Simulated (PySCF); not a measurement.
# Energy profile

The step: CH₆OSi ([CH3][O][SiH3]) + HF → CH₅FOSi ([CH3][O][SiH2][F]) + H₂; bonds formed: Si1–F8, H2–H7; bonds broken: Si1–H2, H7–F8 (atoms numbered as in the saddle structure below).

```
atom    x (Å)    y (Å)    z (Å)
 Si1   0.6956   0.1615   0.8343
  H2   1.9591  -0.9784   0.7859
  O3  -0.8775  -0.0742   0.5068
  C4  -1.5478   0.1296  -0.7197
  H5   1.3050   1.4874   0.6117
  H6   0.6717  -0.1146   2.2938
  H7   1.8175  -0.8401  -0.1696
  F8   1.1840  -0.3197  -1.0326
  H9  -1.1797  -0.5548  -1.4854
 H10  -2.6095  -0.0523  -0.5481
 H11  -1.4184   1.1556  -1.0771
```

Electronic energies by CCSD(T) at an estimated basis limit (MP2 extrapolated from triple and quadruple zeta, plus CCSD(T) − MP2 in triple zeta), on PBE0-D4/def2-TZVP structures; CH7FOSi, singlet; no counterpoise correction. PySCF 2.14 with density fitting (its default auxiliary sets; JK sets also for MP2 and CCSD(T)); basis: def2-TZVPP and def2-QZVPP; cores frozen in the correlated methods. Extrapolation: Hartree–Fock as exp(−7.88 √X), correlation as X^−2.97.

Q: Give the profile in kJ/mol, counted from the separated reactants. (Judge from chemistry; the value comes from the calculation.)

A: By the calculation:
| point | kJ/mol |
| --- | --- |
| separated: CH6OSi (linked as [CH3][O][SiH3]; Si1, H2, O3, C4, H5, H6, H9, H10, H11; singlet) + HF (H7, F8; singlet) | 0.0 |
| start structure | -9.6 |
| saddle | 118.1 |
| end structure | -137.1 |
| separated: CH5FOSi (linked as [CH3][O][SiH2][F]; Si1, O3, C4, H5, H6, F8, H9, H10, H11; singlet) + H2 (H2, H7; singlet) | -135.1 |

T1 diagnostic: at most 0.013.

For scale, one of the runs: CCSD(T)/def2-TZVPP, 233 basis functions, launched by `OMP_NUM_THREADS=4 python run.py`. Hardware: 4 CPU threads of an Arm Neoverse V2, shared host. Wall time 15 min; peak host memory 4.5 GiB.
